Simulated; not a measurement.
ScCl phthalocyanine (C32H16ClN8Sc), relaxed as a singlet with RKS r2SCAN-D4/def2-SVP, starting from the force-field geometry. Force threshold 0.03 eV/Å.

Single mean-field runs in def2-SVP are fitted with def2-universal-jkfit. The restricted singlet is unstable towards broken spin symmetry in Hartree–Fock (as tested in another run); at r2SCAN-D4/def2-SVP this wasn't settled.

Start:

```xyz
58

C     5.545    0.577    3.710
C     4.864    1.666    4.330
C     3.586    1.995    3.865
C     2.986    1.266    2.835
C     3.651    0.182    2.244
C     4.950   -0.152    2.688
C     2.832   -0.378    1.254
N     3.145   -1.465    0.434
C     2.318   -2.021   -0.538
N     1.017   -1.543   -0.919
C     0.551   -2.400   -1.941
N    -0.694   -2.270   -2.567
C    -1.678   -1.305   -2.283
N    -1.601   -0.311   -1.283
C    -2.807    0.444   -1.336
N    -3.101    1.512   -0.502
C    -2.285    2.093    0.507
N    -0.998    1.632    0.845
C    -0.507    2.440    1.892
N     0.745    2.332    2.484
C     1.735    1.377    2.201
N     1.647    0.379    1.221
C    -1.525    3.402    2.157
C    -1.526    4.448    3.098
C    -2.672    5.271    3.175
C    -3.781    5.034    2.332
C    -3.711    3.992    1.388
C    -2.579    3.182    1.315
C    -3.617   -0.106   -2.323
C    -4.886    0.229   -2.763
C    -5.501   -0.524   -3.801
C    -4.828   -1.580   -4.374
C    -3.543   -1.920   -3.939
C    -2.951   -1.187   -2.912
C     1.545   -3.341   -2.225
C     1.599   -4.396   -3.176
C     2.714   -5.219   -3.253
C     3.812   -4.950   -2.403
C     3.768   -3.927   -1.475
C     2.641   -3.120   -1.385
H     6.536    0.320    4.061
H     5.345    2.219    5.093
H     3.057    2.836    4.300
H     5.465   -0.988    2.244
H    -0.700    4.608    3.740
H    -2.693    6.078    3.904
H    -4.640    5.668    2.370
H    -4.563    3.813    0.732
H    -5.426    1.073   -2.308
H    -6.493   -0.268   -4.136
H    -5.288   -2.136   -5.169
H    -3.015   -2.752   -4.385
H     0.746   -4.562   -3.814
H     2.744   -6.001   -3.979
H     4.662   -5.609   -2.465
H     4.597   -3.756   -0.802
Sc   -0.148   -0.244    0.258
Cl   -1.046   -1.637    1.783
```

Q: Estimate the energy that the relaxation releases and the steps that it takes.

A: 59.7 kcal/mol, in 8 steps; 66 s on 4 threads of AMD EPYC 7R13 on a shared host and a share (37 GiB) of an NVIDIA H100 80GB HBM3. No frequencies were taken in this run, so the end may be a saddle point.

Q: Does the start keep its bonding and symmetry?

A: By distances, no bond broke or formed. The bond that changes most is N16–C17, from 1.42 to 1.33 Å (atoms count from 1). Point group C4v at the start, C4v at the end, both within 0.05 Å; within 0.015 Å the end is C2v.

Q: Predict the relaxed structure.

A: 
Cartesian coordinates in Å:
```
C 5.541 0.693 3.484
C 4.856 1.776 4.073
C 3.525 2.054 3.751
C 2.895 1.213 2.830
C 3.582 0.129 2.240
C 4.916 -0.142 2.555
C 2.641 -0.512 1.330
N 2.961 -1.531 0.545
C 2.156 -2.055 -0.368
N 0.853 -1.700 -0.639
C 0.412 -2.419 -1.729
N -0.752 -2.305 -2.352
C -1.683 -1.413 -2.044
N -1.658 -0.497 -1.016
C -2.772 0.308 -1.108
N -3.072 1.359 -0.358
C -2.289 1.848 0.593
N -1.078 1.350 1.020
C -0.545 2.212 1.954
N 0.641 2.133 2.540
C 1.551 1.209 2.266
N 1.433 0.148 1.396
C -1.482 3.305 2.179
C -1.436 4.424 3.014
C -2.523 5.301 2.978
C -3.619 5.073 2.121
C -3.662 3.960 1.278
C -2.580 3.076 1.322
C -3.588 -0.139 -2.230
C -4.802 0.319 -2.749
C -5.316 -0.343 -3.866
C -4.631 -1.425 -4.455
C -3.412 -1.877 -3.944
C -2.902 -1.223 -2.819
C 1.471 -3.322 -2.161
C 1.543 -4.259 -3.195
C 2.738 -4.967 -3.343
C 3.835 -4.738 -2.486
C 3.768 -3.794 -1.459
C 2.570 -3.093 -1.304
H 6.583 0.509 3.762
H 5.380 2.408 4.796
H 2.985 2.893 4.198
H 5.438 -0.981 2.089
H -0.578 4.593 3.670
H -2.527 6.184 3.623
H -4.451 5.783 2.121
H -4.504 3.775 0.607
H -5.321 1.162 -2.286
H -6.267 -0.018 -4.297
H -5.065 -1.917 -5.330
H -2.870 -2.712 -4.394
H 0.687 -4.425 -3.854
H 2.829 -5.715 -4.135
H 4.754 -5.313 -2.634
H 4.613 -3.605 -0.792
Sc -0.428 -0.666 0.726
Cl -1.346 -2.096 2.286
```
Bond lengths: 32 × C–C 1.40 to 1.46 Å; 16 × C–N 1.33 to 1.38 Å; 4 × N–Sc 2.14 Å; 1 × Cl–Sc 2.31 Å; 16 × C–H 1.09 Å.
